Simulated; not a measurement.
**Molecular dynamics of ClF2H5Sn**

Input:

```yaml
crystal:
  periodic: [false, false, false]
  atoms:
    - { symbol: Sn, position_ang: [-1.10414, -0.809182, -0.06371] }
    - { symbol: Cl, position_ang: [1.588107, -0.91325, 0.670196] }
    - { symbol: H, position_ang: [-0.639979, -2.284921, -0.826139] }
    - { symbol: H, position_ang: [-1.408833, -0.735307, 1.628671] }
    - { symbol: H, position_ang: [-2.483682, -0.190914, -0.929558] }
    - { symbol: H, position_ang: [0.715496, 1.490672, -0.342452] }
    - { symbol: F, position_ang: [-0.277333, 1.097459, -0.737724] }
    - { symbol: H, position_ang: [1.859381, 0.62641, 0.452856] }
    - { symbol: F, position_ang: [1.750882, 1.719132, 0.147662] }
basis:
  gaussian: { orbitals: def2-SVP }
hamiltonian:
  xc: revpbe
  dispersion: d4
md:
  timestep: 0.5
  n_steps: 200
  ensemble: nve
  temperature: 300.0
  initial_velocities: maxwell_boltzmann
  seed: 9801
```

Launched with:

```bash
$ dft run input.yaml --threads 2 --pin off --max-ram 3072MiB --backend cpu --events-out ev --progress --plain --runs-dir out
```

It starts at the highest image of a converged band, a first-order saddle point between two minima.

Output, in part (step lines, the closing report, with atoms numbered from 0):

```
md step     0: t =     0.00 fs  T =   300.0 K  F+E_penalty+E_count = -23858.69113063 eV  E_kin = 0.271446 eV  conserved = -23858.41968463 eV  (24 SCF iters)
[... lines left out ...]
Total energy: -23858.93664937 eV, -876.7997496964 hartree
Atom 0 at    -1.046448    -0.935726     0.017804 Å, force    -1.092036    -0.769871    -0.213107 eV/Å
Atom 1 at     1.283237    -1.055087     0.472922 Å, force     0.697854     0.294391     0.252973 eV/Å
Atom 2 at    -1.812055    -2.020149     1.168239 Å, force     0.266578     0.131395    -0.002130 eV/Å
Atom 3 at    -1.712889     0.620117     0.174193 Å, force    -0.002365     0.045156     0.086624 eV/Å
Atom 4 at    -1.127764    -1.806385    -1.492809 Å, force     0.019122     0.379348     0.090116 eV/Å
Atom 5 at     0.573696     2.039652    -0.619598 Å, force    -0.980761    -0.343490    -0.527588 eV/Å
Atom 6 at    -0.245021     1.753754    -1.083598 Å, force     1.283389     0.521978     0.399446 eV/Å
Atom 7 at     1.950790     1.116607     0.483008 Å, force    -0.049162    -0.114075     0.015309 eV/Å
Atom 8 at     1.936008     2.062811     0.366652 Å, force    -0.142620    -0.144832    -0.101643 eV/Å
Dipole moment:    -0.179131    -0.116082     0.096137 e Å
```

The steps, from the saved trajectory:

| time (fs) | T (K) | potential energy less start (eV) | conserved less start (meV/atom) |
| --- | --- | --- | --- |
| 0 | 300 | 0.000 | 0.00 |
| 3 | 253 | 0.042 | 0.02 |
| 6 | 206 | 0.086 | 0.03 |
| 9 | 182 | 0.107 | 0.01 |
| 12 | 151 | 0.135 | 0.03 |
| 15 | 176 | 0.112 | 0.01 |
| 18 | 197 | 0.093 | 0.03 |
| 21 | 235 | 0.059 | 0.00 |
| 24 | 224 | 0.069 | 0.03 |
| 27 | 245 | 0.049 | 0.00 |
| 30 | 209 | 0.082 | 0.04 |
| 33 | 234 | 0.060 | 0.00 |
| 36 | 246 | 0.049 | 0.03 |
| 39 | 297 | 0.002 | 0.01 |
| 42 | 334 | -0.031 | 0.02 |
| 45 | 384 | -0.076 | 0.00 |
| 48 | 410 | -0.099 | 0.01 |
| 51 | 408 | -0.097 | 0.02 |
| 54 | 433 | -0.120 | 0.01 |
| 57 | 446 | -0.132 | 0.04 |
| 60 | 519 | -0.198 | -0.01 |
| 63 | 571 | -0.245 | 0.03 |
| 66 | 658 | -0.324 | -0.02 |
| 69 | 694 | -0.356 | -0.02 |
| 72 | 680 | -0.343 | 0.04 |
| 75 | 704 | -0.366 | -0.04 |
| 78 | 656 | -0.322 | 0.05 |
| 81 | 669 | -0.334 | 0.01 |
| 84 | 670 | -0.335 | -0.01 |
| 87 | 629 | -0.297 | 0.07 |
| 90 | 646 | -0.314 | -0.03 |
| 93 | 607 | -0.277 | 0.02 |
| 96 | 578 | -0.251 | 0.04 |
| 99 | 591 | -0.264 | -0.04 |

The run went to its last step. The conserved energy stayed within 0.069 meV per atom of its start (net change 0.0068 meV per atom), so the integration is sound. The kinetic energy rose, since the run started high on the potential surface and went downhill. It ends in pieces (ClH3Sn + FH + FH), so much of that is their flight and rotation, not heat. A run of 0.1 ps of so small a system gives no equilibrium averages. The orbitals stay closed-shell, which can raise the energy where a bond breaks towards radicals; this wasn't checked here.

Between its relaxed ends the band would form Sn1–F7, Cl2–H8, H6–F9 and break Sn1–Cl2, H6–F7, H8–F9. These pairs go: Sn1–F7 2.18 → 3.01 Å, Cl2–H8 1.58 → 2.27 Å, H6–F9 1.17 → 1.68 Å, Sn1–Cl2 2.79 → 2.38 Å, H6–F7 1.14 → 0.98 Å, H8–F9 1.14 → 0.95 Å. In the last frame they stand as before the step (other bonds may differ from the relaxed reactants and products). It ends as ClH3Sn + FH + FH. Pairs count as bonded within 1.25 times the sum of covalent radii (0.12 Å more for H–H).

Last frame:

```xyz
9
Properties=species:S:1:pos:R:3
Sn -1.046 -0.936 0.018
Cl 1.283 -1.055 0.473
H -1.812 -2.020 1.168
H -1.713 0.620 0.174
H -1.128 -1.806 -1.493
H 0.574 2.040 -0.620
F -0.245 1.754 -1.084
H 1.951 1.117 0.483
F 1.936 2.063 0.367
```

Time of the run: 5.3 min on 2 threads of Arm Neoverse V1, with other jobs on the host, peak memory 0.14 GiB.
